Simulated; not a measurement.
Species: Br+. Configuration: [Ar] 3d10 4s2 4p4.

Method: Dirac Kohn-Sham, BP86, spin-unpolarised, spherical densities, finite nucleus; open shells fill j = l - 1/2 first; Fermi nuclear charge, rms radius 4.1629 fm; computed with a radial shooting solver on a logarithmic mesh with Libxc functionals.

Energy parts (eV):
total: -70934.608
kinetic: 72738.206
electron-nucleus: -170942.783
Hartree: 29788.709
exchange-correlation: -2518.740

Orbitals (lengths in bohr, moments of r in powers of bohr; r(max) is where P^2 peaks; r(90%) holds 90 % of the orbital's charge):
orbital  occ.  eigenvalue (eV)  r(90%)   <1/r>       <r^4>   r(max)
1s1/2       2        -13328.05  0.0764   35.67  0.00001560  0.02791
2s1/2       2        -1743.956   0.293   7.956    0.003098   0.1593
2p1/2       2        -1571.589   0.266   7.923    0.002133   0.1252
2p3/2       4        -1524.060   0.272   7.663    0.002307   0.1284
3s1/2       2        -249.1676   0.821   2.606      0.1945   0.4841
3p1/2       2        -189.2602   0.851   2.488      0.2243   0.4753
3p3/2       4        -182.4191   0.867   2.426      0.2415   0.4840
3d3/2       4         -78.5601   0.969   2.163      0.4000   0.4292
3d5/2       6         -77.4734   0.975   2.147      0.4112   0.4319
4s1/2       2         -30.4564    2.42  0.8145       14.69    1.405
4p1/2       2         -17.9164    2.93  0.6798       31.57    1.604
4p3/2       2         -17.3446    2.99  0.6654       34.00    1.635

The highest occupied level is 4p3/2 at -17.345 eV. The density falls to 0.001 e/bohr^3 at r = 3.81 bohr. For comparison, the ionisation energy in NIST's Atomic Spectra Database is 21.591 eV (measured). In exact Kohn-Sham theory the highest level is minus the ionisation energy, but local and semilocal functionals leave it too shallow, through self-interaction and a potential that decays too fast; potentials with the right tail come closer. Summed over all electrons, <r^2> = 31.31 bohr^2, which gives a Langevin (diamagnetic) susceptibility term of -24.8 x 10^-6 cm^3/mol. The electron density at the nucleus is 4.44e+04 e/bohr^3.

Run on one thread of a shared host, so times are rough (Intel(R) Xeon(R) Platinum 8259CL CPU @ 2.50GHz): 0.19 s of CPU time, 0.19 s wall, 14 iterations on 2314 mesh points.

Beside tabulated values, note that spin-unpolarised runs miss the spin-polarisation part of the exchange energy of open shells.
